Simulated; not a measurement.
A geometry optimisation was started from the structure below. [CH7Si2]+ (intended: bonds 2 C–H, 2 C–Si, 5 H–Si), every atom displaced at random, sigma 0.20 A.

```xyz
10

Si     1.7746     0.6320    -0.0652
C      0.4531    -0.4436    -0.0068
Si    -1.7849    -0.0459     0.4222
H      3.1715     0.0609     0.3251
H      1.5663     1.8859    -0.4206
H      0.4790    -0.9715    -1.5559
H      0.4208    -1.6451     0.2247
H     -2.8624    -0.8286    -0.0684
H     -1.6448     1.2826    -0.2775
H     -1.5732     0.0733     1.4224
```
Charge +1, spin multiplicity 1.

Method: PBE/def2-TZVP, restricted as run.

After 32 energy evaluations the energy has fallen by 188.8 kcal/mol and it rearranges. Against the start: Newly counted as bonds: Si1–Si3 (3.66 → 2.50 Å), Si1–H9 (3.49 → 1.70 Å), C2–Si3 (2.31 → 1.87 Å), C2–H6 (1.64 → 1.10 Å). The end point (C2v): minimum.

Final geometry:
Bond lengths (Å): Si1–C2 1.870, Si1–Si3 2.501, Si1–H4 1.482, Si1–H5 1.482, Si1–H9 1.697, C2–Si3 1.870, C2–H6 1.096, C2–H7 1.096, Si3–H8 1.482, Si3–H9 1.697, Si3–H10 1.482; angles (°): C2–Si1–Si3 48.0, C2–Si1–H4 118.6, C2–Si1–H5 118.6, C2–Si1–H9 90.6, Si3–Si1–H4 115.5, Si3–Si1–H5 115.5, Si3–Si1–H9 42.5, H4–Si1–H5 119.8, H4–Si1–H9 98.3, H5–Si1–H9 98.3, Si1–C2–Si3 83.9, Si1–C2–H6 114.8, Si1–C2–H7 114.8, Si3–C2–H6 114.8, Si3–C2–H7 114.8, H6–C2–H7 111.3, Si1–Si3–C2 48.0, Si1–Si3–H8 115.5, Si1–Si3–H9 42.5, Si1–Si3–H10 115.5, C2–Si3–H8 118.6, C2–Si3–H9 90.6, C2–Si3–H10 118.6, H8–Si3–H9 98.3, H8–Si3–H10 119.8, H9–Si3–H10 98.3, Si1–H9–Si3 94.9.

On the way the run lingered on a plateau 13.5 kcal/mol above its end. Bonds are judged by distance (1.2 times the sum of covalent radii, 1.32 for bridging hydrogen, 1.5 where pieces are held stiffly; atoms across a flat four-ring of two O, N, S or halogen bridges, and doubly bridged s-block atoms, are not joined).
